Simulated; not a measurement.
# Nudged elastic band run: FH₃NSb

input.yaml

```yaml
crystal:
  periodic: [false, false, false]
  atoms:
    - { symbol: "N", position_ang: [-0.620307, 0.545684, -0.572299] }
    - { symbol: Sb, position_ang: [0.12074, -0.046909, 1.160653] }
    - { symbol: F, position_ang: [0.539452, -1.845558, 0.721793] }
    - { symbol: H, position_ang: [-1.593321, 0.410523, -0.734741] }
    - { symbol: H, position_ang: [-0.097391, 0.392787, -1.406736] }
    - { symbol: H, position_ang: [1.692927, 0.479273, 0.785129] }
basis:
  gaussian: { orbitals: def2-TZVP }
hamiltonian:
  xc: hf
neb:
  order_check: false
  images: 7
  f_tol: 0.05
  max_iterations: 60
  final_atoms:
    - { symbol: "N", position_ang: [-0.26891953, 0.28670986, -0.49705094] }
    - { symbol: Sb, position_ang: [-0.43977817, -0.5630252, 1.63641282] }
    - { symbol: F, position_ang: [1.39713833, -1.02429133, 1.26384264] }
    - { symbol: H, position_ang: [-1.05802441, 0.82873705, -0.79129501] }
    - { symbol: H, position_ang: [0.54419451, 0.87137702, -0.51292624] }
    - { symbol: H, position_ang: [-0.13251074, -0.4637074, -1.14518428] }
  initial_path:
    images:
      - { positions_ang: [[-0.620307, 0.545684, -0.572299], [0.12074, -0.046909, 1.160653], [0.539452, -1.845558, 0.721793], [-1.593321, 0.410523, -0.734741], [-0.097391, 0.392787, -1.406736], [1.692927, 0.479273, 0.785129]] }
      - { positions_ang: [[-0.6291885, 0.4473028, -0.56335483], [0.10409144, -0.06247413, 1.21347683], [0.67926519, -1.80394228, 0.728756], [-1.45257615, 0.60219154, -0.6929073], [-0.04521126, 0.33985657, -1.36088408], [1.38571927, 0.41286549, 0.62871237]] }
      - { positions_ang: [[-0.63806999, 0.34892159, -0.55441065], [0.08744288, -0.07803926, 1.26630066], [0.81907838, -1.76232655, 0.735719], [-1.31183129, 0.79386009, -0.6510736], [0.00696849, 0.28692614, -1.31503216], [1.07851153, 0.34645799, 0.47229575]] }
      - { positions_ang: [[-0.64695149, 0.25054039, -0.54546648], [0.07079432, -0.09360439, 1.3191245], [0.95889158, -1.72071083, 0.742682], [-1.17108644, 0.98552863, -0.6092399], [0.05914823, 0.23399572, -1.26918024], [0.7713038, 0.28005048, 0.31587912]] }
      - { positions_ang: [[-0.65583299, 0.15215919, -0.5365223], [0.05414576, -0.10916952, 1.37194833], [1.09870477, -1.6790951, 0.74964499], [-1.03034158, 1.17719717, -0.5674062], [0.11132798, 0.18106529, -1.22332832], [0.46409607, 0.21364298, 0.1594625]] }
      - { positions_ang: [[-0.55910462, 0.18579686, -0.52665446], [-0.06933523, -0.22263344, 1.43806445], [1.17331316, -1.51539416, 0.87819441], [-1.03726229, 1.09008214, -0.6233784], [0.21954461, 0.35364322, -1.0457278], [0.31494437, 0.04430538, -0.1666992]] }
      - { positions_ang: [[-0.46237626, 0.21943453, -0.51678662], [-0.19281621, -0.33609736, 1.50418057], [1.24792155, -1.35169322, 1.00674382], [-1.044183, 1.00296711, -0.67935061], [0.32776125, 0.52622115, -0.86812728], [0.16579266, -0.12503221, -0.49286089]] }
      - { positions_ang: [[-0.36564789, 0.25307219, -0.50691878], [-0.31629719, -0.44956128, 1.5702967], [1.32252994, -1.18799227, 1.13529323], [-1.05110371, 0.91585208, -0.73532281], [0.43597788, 0.69879908, -0.69052676], [0.01664096, -0.29436981, -0.81902258]] }
      - { positions_ang: [[-0.26891953, 0.28670986, -0.49705094], [-0.43977817, -0.5630252, 1.63641282], [1.39713833, -1.02429133, 1.26384264], [-1.05802441, 0.82873705, -0.79129501], [0.54419451, 0.87137702, -0.51292624], [-0.13251074, -0.4637074, -1.14518428]] }
```

Run as:

```bash
$ dft run input.yaml --threads 2 --pin off --max-ram 3072MiB --backend cpu --events-out ev --progress --plain --runs-dir out
```

Output, in part (warnings, iteration lines):

```
NEB end point (image 0): max|allowed force component| = 1.259e-2 eV/Å (the criterion of neb.relax_end_points is 1.000e-2)
NEB end point (image 8): max|allowed force component| = 1.003e-2 eV/Å (the criterion of neb.relax_end_points is 1.000e-2)
NEB iter   1: max|band force component| = 3.385e1 eV/Å  barrier→ = 10.5935 eV  barrier← = 9.9569 eV  Δτ_max = 0.1976 Å  (384 SCF iters)
NEB iter   2: max|band force component| = 3.949e0 eV/Å  barrier→ = 5.1690 eV  barrier← = 4.5324 eV  Δτ_max = 0.2000 Å  (335 SCF iters)
NEB iter   3: max|band force component| = 3.666e0 eV/Å  barrier→ = 4.5832 eV  barrier← = 3.9467 eV  Δτ_max = 0.1996 Å  (346 SCF iters)
NEB iter   4: max|band force component| = 2.952e0 eV/Å  barrier→ = 4.0861 eV  barrier← = 3.4495 eV  Δτ_max = 0.1969 Å  (369 SCF iters)
NEB iter   5: max|band force component| = 3.725e0 eV/Å  barrier→ = 3.1345 eV  barrier← = 2.4979 eV  Δτ_max = 0.1007 Å  (364 SCF iters)
NEB iter   6: max|band force component| = 2.906e0 eV/Å  barrier→ = 3.0432 eV  barrier← = 2.4067 eV  Δτ_max = 0.0989 Å  (367 SCF iters)
NEB iter   7: max|band force component| = 2.174e0 eV/Å  barrier→ = 3.1357 eV  barrier← = 2.4991 eV  Δτ_max = 0.0986 Å  (377 SCF iters)
NEB iter   8: max|band force component| = 1.126e0 eV/Å  barrier→ = 3.1299 eV  barrier← = 2.4933 eV  Δτ_max = 0.1007 Å  (365 SCF iters)
NEB iter   9: max|band force component| = 7.934e-1 eV/Å  barrier→ = 3.1739 eV  barrier← = 2.5373 eV  Δτ_max = 0.1992 Å  (374 SCF iters)
NEB iter  10: max|band force component| = 7.211e-1 eV/Å  barrier→ = 3.4041 eV  barrier← = 2.7676 eV  Δτ_max = 0.1965 Å  (369 SCF iters)
NEB iter  11: max|band force component| = 1.693e0 eV/Å  barrier→ = 3.7327 eV  barrier← = 3.0961 eV  Δτ_max = 0.0996 Å  (435 SCF iters)
NEB iter  12: max|band force component| = 9.091e-1 eV/Å  barrier→ = 3.7182 eV  barrier← = 3.0817 eV  Δτ_max = 0.1028 Å  (415 SCF iters)
NEB iter  13: max|band force component| = 1.142e0 eV/Å  barrier→ = 3.4129 eV  barrier← = 2.7764 eV  Δτ_max = 0.0994 Å  (415 SCF iters)
NEB iter  14: max|band force component| = 1.225e0 eV/Å  barrier→ = 3.0378 eV  barrier← = 2.4012 eV  Δτ_max = 0.1020 Å  (423 SCF iters)
NEB iter  15: max|band force component| = 2.357e0 eV/Å  barrier→ = 2.3605 eV  barrier← = 1.7240 eV  Δτ_max = 0.0501 Å  (433 SCF iters)
NEB iter  16: max|band force component| = 1.391e0 eV/Å  barrier→ = 1.9898 eV  barrier← = 1.3533 eV  Δτ_max = 0.0498 Å  (413 SCF iters)
NEB iter  17: max|band force component| = 1.659e0 eV/Å  barrier→ = 1.7249 eV  barrier← = 1.0883 eV  Δτ_max = 0.0502 Å  (412 SCF iters)
NEB iter  18: max|band force component| = 1.609e0 eV/Å  barrier→ = 1.7249 eV  barrier← = 1.0884 eV  Δτ_max = 0.1000 Å  (415 SCF iters)
NEB iter  19: max|band force component| = 1.627e0 eV/Å  barrier→ = 1.7258 eV  barrier← = 1.0892 eV  Δτ_max = 0.1996 Å  (426 SCF iters)
NEB iter  20: max|band force component| = 9.265e-1 eV/Å  barrier→ = 1.7256 eV  barrier← = 1.0891 eV  Δτ_max = 0.2000 Å  (438 SCF iters)
NEB iter  21: max|band force component| = 6.820e-1 eV/Å  barrier→ = 1.7323 eV  barrier← = 1.0957 eV  Δτ_max = 0.1952 Å  (411 SCF iters)
NEB iter  22: max|band force component| = 7.646e-1 eV/Å  barrier→ = 1.7302 eV  barrier← = 1.0936 eV  Δτ_max = 0.1027 Å  (415 SCF iters)
NEB iter  23: max|band force component| = 8.282e-1 eV/Å  barrier→ = 1.7245 eV  barrier← = 1.0879 eV  Δτ_max = 0.0502 Å  (450 SCF iters)
NEB iter  24: max|band force component| = 4.213e-1 eV/Å  barrier→ = 1.7243 eV  barrier← = 1.0877 eV  CI = image 6  Δτ_max = 0.0507 Å  (383 SCF iters)
NEB iter  25: max|band force component| = 3.367e0 eV/Å  barrier→ = 1.7807 eV  barrier← = 1.1442 eV  CI = image 2  Δτ_max = 0.0501 Å  (448 SCF iters)
NEB iter  26: max|band force component| = 3.453e0 eV/Å  barrier→ = 1.9185 eV  barrier← = 1.2819 eV  CI = image 2  Δτ_max = 0.1000 Å  (469 SCF iters)
NEB iter  27: max|band force component| = 3.506e0 eV/Å  barrier→ = 2.0245 eV  barrier← = 1.3879 eV  CI = image 2  Δτ_max = 0.1990 Å  (539 SCF iters)
NEB iter  28: max|band force component| = 3.160e0 eV/Å  barrier→ = 2.2437 eV  barrier← = 1.6072 eV  CI = image 2  Δτ_max = 0.2000 Å  (633 SCF iters)
NEB iter  29: max|band force component| = 2.220e0 eV/Å  barrier→ = 2.4777 eV  barrier← = 1.8412 eV  CI = image 2  Δτ_max = 0.2000 Å  (535 SCF iters)
NEB iter  30: max|band force component| = 1.487e0 eV/Å  barrier→ = 2.9846 eV  barrier← = 2.3480 eV  CI = image 2  Δτ_max = 0.2000 Å  (486 SCF iters)
NEB iter  31: max|band force component| = 1.316e0 eV/Å  barrier→ = 2.9083 eV  barrier← = 2.2717 eV  CI = image 2  Δτ_max = 0.1007 Å  (454 SCF iters)
NEB iter  32: max|band force component| = 7.096e-1 eV/Å  barrier→ = 3.0149 eV  barrier← = 2.3783 eV  CI = image 2  Δτ_max = 0.2000 Å  (574 SCF iters)
NEB iter  33: max|band force component| = 4.833e-1 eV/Å  barrier→ = 3.0256 eV  barrier← = 2.3890 eV  CI = image 2  Δτ_max = 0.2000 Å  (496 SCF iters)
NEB iter  34: max|band force component| = 9.609e-1 eV/Å  barrier→ = 3.0138 eV  barrier← = 2.3772 eV  CI = image 2  Δτ_max = 0.0997 Å  (640 SCF iters)
NEB iter  35: max|band force component| = 2.223e-1 eV/Å  barrier→ = 3.0035 eV  barrier← = 2.3669 eV  CI = image 2  Δτ_max = 0.1972 Å  (593 SCF iters)
NEB iter  36: max|band force component| = 6.711e-1 eV/Å  barrier→ = 2.9962 eV  barrier← = 2.3596 eV  CI = image 2  Δτ_max = 0.0988 Å  (582 SCF iters)
NEB iter  37: max|band force component| = 3.114e-1 eV/Å  barrier→ = 2.9927 eV  barrier← = 2.3562 eV  CI = image 2  Δτ_max = 0.0997 Å  (583 SCF iters)
NEB iter  38: max|band force component| = 2.213e-1 eV/Å  barrier→ = 2.9895 eV  barrier← = 2.3529 eV  CI = image 2  Δτ_max = 0.0998 Å  (558 SCF iters)
NEB iter  39: max|band force component| = 2.114e-1 eV/Å  barrier→ = 2.9866 eV  barrier← = 2.3500 eV  CI = image 2  Δτ_max = 0.1009 Å  (555 SCF iters)
NEB iter  40: max|band force component| = 1.924e-1 eV/Å  barrier→ = 2.9838 eV  barrier← = 2.3473 eV  CI = image 2  Δτ_max = 0.1007 Å  (571 SCF iters)
NEB iter  41: max|band force component| = 1.319e-1 eV/Å  barrier→ = 2.9821 eV  barrier← = 2.3455 eV  CI = image 2  Δτ_max = 0.1007 Å  (513 SCF iters)
NEB iter  42: max|band force component| = 3.048e-1 eV/Å  barrier→ = 2.9803 eV  barrier← = 2.3437 eV  CI = image 2  Δτ_max = 0.0502 Å  (510 SCF iters)
NEB iter  43: max|band force component| = 3.309e-1 eV/Å  barrier→ = 2.9795 eV  barrier← = 2.3429 eV  CI = image 2  Δτ_max = 0.0995 Å  (469 SCF iters)
NEB iter  44: max|band force component| = 2.928e-1 eV/Å  barrier→ = 2.9791 eV  barrier← = 2.3426 eV  CI = image 2  Δτ_max = 0.1009 Å  (500 SCF iters)
NEB iter  45: max|band force component| = 1.484e-1 eV/Å  barrier→ = 2.9790 eV  barrier← = 2.3425 eV  CI = image 2  Δτ_max = 0.1996 Å  (436 SCF iters)
NEB iter  46: max|band force component| = 1.444e-1 eV/Å  barrier→ = 2.9790 eV  barrier← = 2.3425 eV  CI = image 2  Δτ_max = 0.1008 Å  (468 SCF iters)
NEB iter  47: max|band force component| = 1.553e-1 eV/Å  barrier→ = 2.9790 eV  barrier← = 2.3425 eV  CI = image 2  Δτ_max = 0.0502 Å  (392 SCF iters)
NEB iter  48: max|band force component| = 1.201e-1 eV/Å  barrier→ = 2.9790 eV  barrier← = 2.3425 eV  CI = image 2  Δτ_max = 0.0500 Å  (408 SCF iters)
NEB iter  49: max|band force component| = 8.761e-2 eV/Å  barrier→ = 2.9790 eV  barrier← = 2.3425 eV  CI = image 2  Δτ_max = 0.0488 Å  (437 SCF iters)
NEB iter  50: max|band force component| = 8.454e-2 eV/Å  barrier→ = 2.9790 eV  barrier← = 2.3425 eV  CI = image 2  Δτ_max = 0.0456 Å  (426 SCF iters)
NEB iter  51: max|band force component| = 7.716e-2 eV/Å  barrier→ = 2.9790 eV  barrier← = 2.3425 eV  CI = image 2  Δτ_max = 0.0905 Å  (407 SCF iters)
NEB iter  52: max|band force component| = 6.759e-2 eV/Å  barrier→ = 2.9790 eV  barrier← = 2.3425 eV  CI = image 2  Δτ_max = 0.1002 Å  (395 SCF iters)
NEB iter  53: max|band force component| = 5.711e-2 eV/Å  barrier→ = 2.9790 eV  barrier← = 2.3425 eV  CI = image 2  Δτ_max = 0.0998 Å  (523 SCF iters)
NEB iter  54: max|band force component| = 7.459e-2 eV/Å  barrier→ = 2.9790 eV  barrier← = 2.3425 eV  CI = image 2  Δτ_max = 0.0501 Å  (527 SCF iters)
NEB iter  55: max|band force component| = 2.422e-1 eV/Å  barrier→ = 2.9790 eV  barrier← = 2.3425 eV  CI = image 2  Δτ_max = 0.0250 Å  (467 SCF iters)
NEB iter  56: max|band force component| = 1.503e-1 eV/Å  barrier→ = 2.9790 eV  barrier← = 2.3425 eV  CI = image 2  Δτ_max = 0.0499 Å  (446 SCF iters)
NEB iter  57: max|band force component| = 6.214e-2 eV/Å  barrier→ = 2.9790 eV  barrier← = 2.3425 eV  CI = image 2  Δτ_max = 0.1018 Å  (499 SCF iters)
NEB iter  58: max|band force component| = 1.225e-1 eV/Å  barrier→ = 2.9790 eV  barrier← = 2.3425 eV  CI = image 2  Δτ_max = 0.0502 Å  (585 SCF iters)
NEB iter  59: max|band force component| = 9.711e-2 eV/Å  barrier→ = 2.9790 eV  barrier← = 2.3425 eV  CI = image 2  Δτ_max = 0.0501 Å  (571 SCF iters)
NEB iter  60: max|band force component| = 1.563e-1 eV/Å  barrier→ = 2.9790 eV  barrier← = 2.3425 eV  CI = image 2  Δτ_max = 0.0098 Å  (532 SCF iters)
Error: NEB band did not converge after 60 iterations: max|band force component| = 1.56e-1 eV/Å (threshold 5.0e-2); raise `neb.max_iterations` in a new run, which can start from the last band evaluated (`neb.initial_path`, with `crystal.atoms` and `neb.final_atoms` set to its first and last images), …
```

The run ended unconverged. The band didn't meet its force threshold, so its energies are provisional: the largest band force was still 0.16 eV/Å, and over the last iterations the top stayed at 2.98 eV. Neighbouring images lie up to 1.9 Å apart, so the band is torn or far too coarse. The orbitals stay closed-shell, which can raise the energy where a bond breaks towards radicals; this wasn't checked here.

Final band (atoms are numbered from 1 in the order of the input):

```
image  path coordinate (Å)  energy (kJ/mol)  Sb2–H6 (Å)  N1–H6 (Å)
    0                 0.00              0.0        1.70       2.68
    1                 0.90             40.8        1.69       2.43
    2                 1.79            287.4        1.81       1.41
    3                 3.67             60.9        2.69       1.00
    4                 5.55            162.6        3.49       1.00
    5                 7.43            168.2        3.81       1.00
    6                 9.28            163.2        3.53       1.00
    7                11.12             83.8        2.80       1.00
    8                12.96             61.4        2.80       1.00
```

The run took 11 min on 2 threads of Arm Neoverse V1, with other jobs on the host, peak memory 0.32 GiB.
